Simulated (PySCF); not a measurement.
NICS in isomers of C4H7NS2Si.

NICS = −σ at a ghost point: NICS(0) at the centroid of the ring atoms, NICS(1) 1 Å to either side along the normal of their mean plane, zz for the tensor component along that normal. Level: GIAO PBE0/pcSseg-1 (PySCF, non-relativistic, gas phase) on the GFN2-xTB geometries, one conformer each. Atom numbers follow the mapped SMILES.

Task: Order these rings by mean NICS(1)zz, lowest (most negative) first (ppm).
A. ring C3–C4–S5–C6–C7 in `[SiH3:1][NH:2][c:3]1[cH:4][s:5][cH:6][c:7]1[SH:8]`
B. ring Si4–C5–S6–C7–S8 in `[N:1]#[C:2][CH2:3][Si@@H:4]1[CH2:5][S:6][CH2:7][S:8]1`
C. ring C2–C3–C4–S5–C6 in `[NH2:1][c:2]1[cH:3][cH:4][s:5][c:6]1[S:7][SiH3:8]`
D. ring C4–C5–C6–S7–N8 in `[SiH3:1][CH2:2][S:3][c:4]1[cH:5][cH:6][s:7][n:8]1`
E. ring Si2–S3–C4–C5–S8 in `[CH3:1][Si@@H:2]1[S:3][CH2:4][C@H:5]([C:6]#[N:7])[S:8]1`
F. ring C4–C5–N6–S7–C8 in `[SiH3:1][S:2][CH2:3][c:4]1[cH:5][n:6][s:7][cH:8]1`

Result: F (-29.7), D (-26.4), A (-22.5), C (-21.1), E (-5.4), B (-4.2).

| SMILES | ring | NICS(0) | NICS(1) | NICS(1)zz | HOMA | rms pucker (Å) | ring atoms with four or more neighbours |
| --- | --- | --- | --- | --- | --- | --- | --- |
| [SiH3]SCc1cnsc1 | 5-membered ring with N and S; formal bonds all aromatic | -12.7 | -12.0 | -29.7 | – | 0.00 | 0 |
| [SiH3]CSc1ccsn1 | 5-membered ring with N and S; formal bonds all aromatic | -11.8 | -11.1 | -26.4 | – | 0.00 | 0 |
| [SiH3]Nc1cscc1S | 5-membered ring with S; formal bonds all aromatic | -13.2 | -10.3 | -22.5 | 0.74 | 0.00 | 0 |
| Nc1ccsc1S[SiH3] | 5-membered ring with S; formal bonds all aromatic | -12.1 | -9.7 | -21.1 | 0.75 | 0.00 | 0 |
| C[Si@@H]1SC[C@H](C#N)S1 | 5-membered ring with 2 S and Si; formal bonds all single | -9.6 | -5.1 | -5.4 | – | 0.23 | 3 |
| N#CC[Si@@H]1CSCS1 | 5-membered ring with 2 S and Si; formal bonds all single | -8.1 | -4.9 | -4.2 | – | 0.25 | 3 |

NICS(0) gives another order. The isotropic NICS(1) gives the same order. HOMA uses Krygowski's 1993 parameters; it is left out where a ring has a four-coordinate atom, a triple bond, no multiple bond or a kind of bond without parameters. NICS(1) and NICS(1)zz are means over the two faces.

Run times: 6 timed runs behind this (PBE0/pcSseg-1 NMR shielding; inputs of 15 atoms) took 29 s to 2.1 min of wall time each (median 56 s), on one thread of various Arm Neoverse and Intel Xeon processors. The machines were shared, so the times are rough.
